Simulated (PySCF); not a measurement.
Structure from NMR data

An unknown has the formula C$_{4}$H$_{11}$NOSi. Its calculated NMR data are:

1H NMR (500 MHz, computed): δ 8.37 (t, 1H), 5.27 (s, 2H), 2.17 (m, 2H), 1.62 (m, 2H), 1.57 (br s, 1H), 0.98 (t, 3H).

13C{1H} NMR (computed): δ 181.8 (CH), 48.4 (CH2), 21.8 (CH2), 15.1 (CH3).

How the numbers were obtained: geometry: GFN2-xTB, shielding tensors at PBE0/pcSseg-1 (GIAO), in PySCF 2.14 (one conformer, fast rotation and ring inversion assumed for equivalent nuclei, gas phase, relativity neglected).

δ = σ(ref) − σ, references computed at the same level: 1H (σ = 31.72 ppm), 13C (σ = 186.93 ppm) against TMS.

Choose the structure that fits.
A. CO[Si]1(N)CCC1
B. CCC/C=N\[SiH2]O
C. C=N[SiH2]OC(C)C
D. C=C(C)O[SiH2]NC

## Answers

B. 

1. Rings plus π bonds: 1 (no ring in the answer).
2. 4 carbon signals for 4 carbons: no two carbons are equivalent.
3. Carbon types of the structure: 1 × CH, 2 × CH2, 1 × CH3, leaving 3 H on heteroatoms.
4. δC 181.8: C=N carbon.
5. δC 48.4, 21.8: sp3 CH2; saturated and bonded to C and H only.
6. δC 15.1: methyl carbon; a saturated carbon with 1 carbon neighbour and no heteroatom attached.
7. δH 1.57: hydrogen on an oxygen bonded to Si; exchangeable, gas-phase position.
8. δH 0.98: hydrogen on a methyl carbon; far from electronegative atoms and π systems.

The others: CO[Si]1(N)CCC1 would give 3 carbon signals, not 4; C=C(C)O[SiH2]NC has carbons computed at 164.3, 90.7, 28.0, 25.5, with a different DEPT pattern; C=N[SiH2]OC(C)C would give 3 carbon signals, not 4.

Exchangeable OH/NH protons stand at their gas-phase positions; hydrogen bonding in a real sample shifts them, mostly to higher δ. Shifts are as computed. Against solution values, carbons near 30 ppm lie about +3 ppm off and those near 130 ppm about +5 ppm. Of 1211 compounds with measured shifts, 218 miss one by over three times the rms of a fit or turn the order of signals round; such compounds aren't used in these exercises. Multiplicities follow the n + 1 count of equivalent neighbours, as no J values were calculated; m marks all less simple cases, F and P coupling included.

Time and hardware: 4 timed runs behind this (PBE0/pcSseg-1 NMR shielding; inputs of 18 atoms) took 49 to 64 s of wall time each, on one thread of Arm Neoverse N1. The hosts were shared with other jobs.
